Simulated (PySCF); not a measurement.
dimethyl selenide (C2H6Se), singlet, at a GFN2-xTB geometry; HF/6-31G*, COSMO(methanol) (PySCF).

Here is a job for PySCF.
```python
from pyscf import gto, scf, solvent

mol = gto.Mole()
mol.atom = '''
    C     1.438824   -0.281611    0.811738
    Se    0.012080    0.131380   -0.455689
    C    -1.480638   -0.173158    0.765615
    H     1.327818   -1.307959    1.153658
    H     2.385422   -0.162351    0.292673
    H     1.383752    0.408835    1.650113
    H    -1.456910   -1.204510    1.109664
    H    -2.398935    0.015381    0.217087
    H    -1.400977    0.512284    1.606118
'''
mol.basis = '6-31g*'
mol.charge = 0
mol.spin = 0
mol.verbose = 4
mol.build()

mf = scf.RHF(mol)
mf = mf.PCM()
mf.with_solvent.method = 'COSMO'
mf.with_solvent.eps = 32.613
mf.kernel()
```

Task: Write the output that PySCF gives for this input, abridged.

Result: 
```
PySCF version 2.14.0

[INPUT] verbose = 4
[INPUT] num. atoms = 9
[INPUT] num. electrons = 52
[INPUT] charge = 0
[INPUT] spin (= nelec alpha-beta = 2S) = 0
[INPUT] symmetry False subgroup None
[INPUT] Mole.unit = angstrom
[INPUT] Symbol           X                Y                Z      unit          X                Y                Z       unit  Magmom
[INPUT]  1 C      1.438824000000  -0.281611000000   0.811738000000 AA    2.718983301451  -0.532167663665   1.533962504902 Bohr   0.0
[INPUT]  2 Se     0.012080000000   0.131380000000  -0.455689000000 AA    0.022827891585   0.248272218245  -0.861127407977 Bohr   0.0
[INPUT]  3 C     -1.480638000000  -0.173158000000   0.765615000000 AA   -2.798000309624  -0.327221196277   1.446802666859 Bohr   0.0
[INPUT]  4 H      1.327818000000  -1.307959000000   1.153658000000 AA    2.509212363268  -2.471684292160   2.180097661413 Bohr   0.0
[INPUT]  5 H      2.385422000000  -0.162351000000   0.292673000000 AA    4.507794271512  -0.306798926049   0.553071814055 Bohr   0.0
[INPUT]  6 H      1.383752000000   0.408835000000   1.650113000000 AA    2.614912304319   0.772586180137   3.118261644584 Bohr   0.0
[INPUT]  7 H     -1.456910000000  -1.204510000000   1.109664000000 AA   -2.753160888140  -2.276194014300   2.096961050289 Bohr   0.0
[INPUT]  8 H     -2.398935000000   0.015381000000   0.217087000000 AA   -4.533330140633   0.029065877522   0.410234975203 Bohr   0.0
[INPUT]  9 H     -1.400977000000   0.512284000000   1.606118000000 AA   -2.647462836815   0.968076457997   3.035123143734 Bohr   0.0

nuclear repulsion = 186.343734071521
number of shells = 36
number of NR pGTOs = 173
number of NR cGTOs = 72
basis = 6-31g*
ecp = {}

******** <class 'pyscf.solvent._attach_solvent.PCMRHF'> ********
method = PCMRHF
initial guess = minao
damping factor = 0
level_shift factor = 0
DIIS = <class 'pyscf.scf.diis.CDIIS'>
diis_start_cycle = 1
diis_space = 8
diis_damp = 0
SCF conv_tol = 1e-09
SCF conv_tol_grad = None
SCF max_cycles = 50
direct_scf = True
direct_scf_tol = 1e-13
******** <class 'pyscf.solvent.pcm.PCM'> (In testing) ********

WARN: PCM is an experimental feature. It is still in testing.
Features and APIs may be changed in the future.

lebedev_order = 29 (302 grids per sphere)
eps = 32.613
frozen = False
Set gradient conv threshold to 3.16228e-05
Initial guess from minao.
PCM E_diel = -0.000354762228443341
Solvent Energy = -0.000354762228443341
init E= -2477.9699930893
  HOMO = -0.2325955522615  LUMO = 0.0612681926025695  gap/eV = 7.99644
PCM E_diel = -0.00913292278358966
Solvent Energy = -0.00913292278358966
cycle= 1 E= -2478.72745827421  delta_E= -0.757  |g|= 0.294  |ddm|= 2.52
  HOMO = -0.311714442021924  LUMO = 0.148977142136677  gap/eV = 12.53606
PCM E_diel = -0.00605015736020713
Solvent Energy = -0.00605015736020713
cycle= 2 E= -2478.75780518965  delta_E= -0.0303  |g|= 0.123  |ddm|= 0.427
  HOMO = -0.318603059001636  LUMO = 0.157956789995393  gap/eV = 12.96785
PCM E_diel = -0.00656589181519229
Solvent Energy = -0.00656589181519229
cycle= 3 E= -2478.7616833955  delta_E= -0.00388  |g|= 0.0348  |ddm|= 0.123
  HOMO = -0.319234669913261  LUMO = 0.158577205305768  gap/eV = 13.00192
PCM E_diel = -0.00640437109570255
Solvent Energy = -0.00640437109570255
cycle= 4 E= -2478.76214841065  delta_E= -0.000465  |g|= 0.00685  |ddm|= 0.0516
  HOMO = -0.319187032628995  LUMO = 0.158816652959141  gap/eV = 13.00714
PCM E_diel = -0.00637020042904118
Solvent Energy = -0.00637020042904118
cycle= 5 E= -2478.76216447928  delta_E= -1.61e-05  |g|= 0.00205  |ddm|= 0.0101
  HOMO = -0.319149605558054  LUMO = 0.158961296473231  gap/eV = 13.01006
PCM E_diel = -0.00634695837729508
Solvent Energy = -0.00634695837729508
cycle= 6 E= -2478.7621674709  delta_E= -2.99e-06  |g|= 0.00057  |ddm|= 0.00582
  HOMO = -0.319352375227785  LUMO = 0.158857982294378  gap/eV = 13.01277
PCM E_diel = -0.00633699406820097
Solvent Energy = -0.00633699406820097
cycle= 7 E= -2478.7621677159  delta_E= -2.45e-07  |g|= 0.000173  |ddm|= 0.00171
  HOMO = -0.319336565288291  LUMO = 0.158879157900926  gap/eV = 13.01291
PCM E_diel = -0.00633156708898554
Solvent Energy = -0.00633156708898554
cycle= 8 E= -2478.76216773983  delta_E= -2.39e-08  |g|= 3.59e-05  |ddm|= 0.00055
  HOMO = -0.319343758651168  LUMO = 0.158876069786349  gap/eV = 13.01302
PCM E_diel = -0.00633016641664374
Solvent Energy = -0.00633016641664374
cycle= 9 E= -2478.76216774108  delta_E= -1.26e-09  |g|= 8.74e-06  |ddm|= 0.000142
  HOMO = -0.319344036532502  LUMO = 0.158876030986979  gap/eV = 13.01303
PCM E_diel = -0.00632981254331947
Solvent Energy = -0.00632981254331947
cycle= 10 E= -2478.76216774118  delta_E= -1.02e-10  |g|= 1.35e-06  |ddm|= 3.82e-05
  HOMO = -0.319343965398158  LUMO = 0.158876120274026  gap/eV = 13.01303
PCM E_diel = -0.00632978756726472
Solvent Energy = -0.00632978756726472
Extra cycle  E= -2478.76216774117  delta_E= 1.68e-11  |g|= 5.06e-07  |ddm|= 3.19e-06
converged SCF energy = -2478.76216774117
```
